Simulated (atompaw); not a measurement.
Zr: PAW (atompaw) pseudisation with PBE, scalar-relativistic reference atom.

atompaw 4.2.0.5 input, output lines left out:

```
Zr 40
GGA-PBE scalarrelativistic loggrid 1500 logderivrange -2 5 176
5 5 4 0 0 0
5 1 0
4 2 2
0 0 0
c
c
c
c
v
c
c
c
v
c
v
2
3.00 2.60 2.85 2.60
y
2.2
n
y
0.55
n
y
4
n
custom polynom2 7 10 vanderbiltortho besselshape
3 0.5 troulliermartins
3.00
3.00
3.00
3.00
3.00
3.00
```

All-electron outer shells of the reference configuration (PBE, scalar-relativistic, ld1.x):

```tsv
shell	level (eV)	outermost node (bohr)	outermost maximum (bohr)
4s	-54.50	0.55	1.08
4p	-32.46	0.56	1.17
5s	-4.44	1.47	3.15
4d	-3.60	0.58	1.59
5p	-1.47	1.70	4.15
```

Question: Does the generator finish with these settings?

Answer: Yes, a potential is produced.

Question: Estimate the cutoffs (Ry, on a coarse ladder) from which the occupation-weighted sum of valence levels, in a spherical-Bessel basis at the reference potential, stays within 10 and 1 mRy of its value at 400 Ry.

Answer: 12 Ry and 30 Ry.

Question: What does a ghost test show?

Answer: Ghost state, extra bound levels that the all-electron valence spectrum of the same l lacks: p at -5.7 eV. A true bound ghost makes a file unfit for plane-wave use.

Question: Is the overlap operator S = 1 + Σ q|β⟩⟨β| positive definite (Bessel basis up to 400 Ry)?

Answer: Yes: its lowest eigenvalue is 0.67 (s channel).

Question: Which valence shell sets the plane-wave cutoff?

Answer: 4d: its level needs 21 Ry to come within 1 mRy, against 6 Ry for 5s.

Time and hardware: the atompaw run behind this took 6.9 s of wall time on one thread (processor not recorded).
